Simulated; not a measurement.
Reactions of CH6ClGeN, SMILES `[CH3][GeH]([NH2])[Cl]`.

Computed with an electronic-structure code on PBE0-D4/def2-TZVP structures; ΔE is electronic, products minus reactants. CCSD(T)/CBS is the MP2 limit (def2-TZVPP, def2-QZVPP) plus CCSD(T) − MP2 in def2-TZVPP, frozen cores. This one scheme is used for every species, atoms too. Open shells (•) are unrestricted, without spin–orbit coupling. Spin–orbit coupling would lower the free atoms: a little for C, Cl; clearly for Ge. For Ge outer-core shells are correlated without core-valence functions, so the limit isn't a true one: a few kJ/mol of doubt a bond, and 10 to 20 or more in all where bonds break to atoms. Scalar relativity is left out up to krypton. One conformer a species, not always the lowest.

**Question.** Order these by ΔE at CCSD(T)/CBS, lowest first. (Estimate.)
A. `[CH3][GeH]([NH2])[Cl]` + BH₃ → `[BH2][GeH]([CH3])[NH2]` + HCl
B. `[CH3][GeH]([NH2])[Cl]` → `[CH3][Ge][Cl]` + NH₃
C. `[CH3][GeH]([NH2])[Cl]` + H₂O → `[CH3][GeH]([NH2])[OH]` + HCl
D. `[CH3][GeH]([NH2])[Cl]` → C• + Cl• + Ge• + 6 H• + N•
E. `[CH3][GeH]([NH2])[Cl]` + NH₃ → `[CH3][GeH]([NH2])[NH2]` + HCl
F. `[CH3][GeH]([NH2])[Cl]` + HCl → `[CH3][GeH]([Cl])[Cl]` + NH₃
G. `[CH3][GeH]([NH2])[Cl]` + H–F → `[CH3][GeH]([F])[Cl]` + NH₃
H. `[CH3][GeH]([NH2])[Cl]` + H₂S → `[CH3][GeH]([NH2])[SH]` + HCl

**Answer.** F (-59.5 kJ/mol), G (-46.3 kJ/mol), H (+40.8 kJ/mol), C (+54.1 kJ/mol), E (+82.5 kJ/mol), A (+108.6 kJ/mol), B (+124.2 kJ/mol), D (+3353.4 kJ/mol).

Largest T1 diagnostic: 0.012, for `[CH3][Ge][Cl]`.

Wall times of runs on species here (2 to 12 atoms): PBE0-D4/def2-TZVPP single point (14 runs), 0.15 to 3.6 s each; PBE0-D4/def2-TZVP relaxation (14 runs), 0.6 s to 1.7 min each; MP2/def2-QZVPP single point (8 runs), 6.5 to 26 s each; CCSD(T)/def2-TZVPP single point (14 runs), 0.25 s to 3.3 min each. They ran on 2 to 4 threads of various AMD EPYC, Arm Neoverse and Intel Xeon processors (where recorded). Some hosts were shared, so the times are rough. The program was a development build.
